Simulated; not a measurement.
Reactions of CH8OSSi2, SMILES `OC([SiH3])([SiH3])S`.

Calculated with an electronic-structure code (gas phase, PBE0-D4/def2-TZVP geometries, no zero-point term in ΔE). CBS: MP2 limit from def2 TZ/QZ plus the TZ coupled-cluster correction, frozen cores. This one scheme is used for every species, atoms too. Open shells (•) are unrestricted, without spin–orbit coupling. Spin–orbit coupling would lower the free atoms: a little for C, O, S, Si. Elements past krypton have def2 core potentials. For As, Ga, In outer-core shells are correlated without core-valence functions, so the limit isn't a true one: a few kJ/mol of doubt a bond, and 10 to 20 or more in all where bonds break to atoms. Scalar relativity is left out up to krypton. Each species was taken in one conformer, which may not be the lowest.

```csv
reaction,HF/CBS(def2) (kJ/mol)
`OC([SiH3])([SiH3])S` → `CO[SiH2]S[SiH3]`,-316
`OC([SiH3])([SiH3])S` + `[OH][Ga]([F])[F]` → `[F][Ga]([F])[O][SiH3]` + `OC([SiH3])S`,-134
`OC([SiH3])([SiH3])S` → C• + 8 H• + O• + S• + 2 Si•,2968
`OC([SiH3])([SiH3])S` → `C[Si](O)([SiH3])S`,-334
`OC([SiH3])([SiH3])S` → `[SiH3]OCS[SiH3]`,-195
`OC([SiH3])([SiH3])S` + `C[SiH2]BS` → `C[SiH2]B[SiH3]` + `OC([SiH3])(S)S`,167
`OC([SiH3])([SiH3])S` + `CCN` → `CCN[SiH3]` + `OC([SiH3])S`,-65
`OC([SiH3])([SiH3])S` + `[AsH3]` → `[SiH3][AsH2]` + `OC([SiH3])S`,-38
`OC([SiH3])([SiH3])S` + H₂ → `[SiH3]C([SiH3])S` + H₂O,-145
`OC([SiH3])([SiH3])S` + `[SH][InH2]` → `[SiH3][InH2]` + `OC([SiH3])(S)S`,134
```

**Question.** Give the CCSD(T)/CBS values in the same order. (Best estimate.)

**Answer.** The calculation gave: -279, -90, 4145, -321, -155, 171, -39, -24, -125, 125 kJ/mol.

Largest T1 diagnostic: 0.015, for `[OH][Ga]([F])[F]`.

Wall times of runs on species here (2 to 13 atoms): PBE0-D4/def2-TZVP relaxation (19 runs), 0.15 s to 2.1 min each; PBE0-D4/def2-TZVP vibrational analysis (15 runs), 0.15 s to 5 min each. They ran on 2 to 4 threads of various AMD EPYC, Arm Neoverse and Intel Xeon processors (where recorded). Some hosts were shared, so the times are rough. The program was a development build.
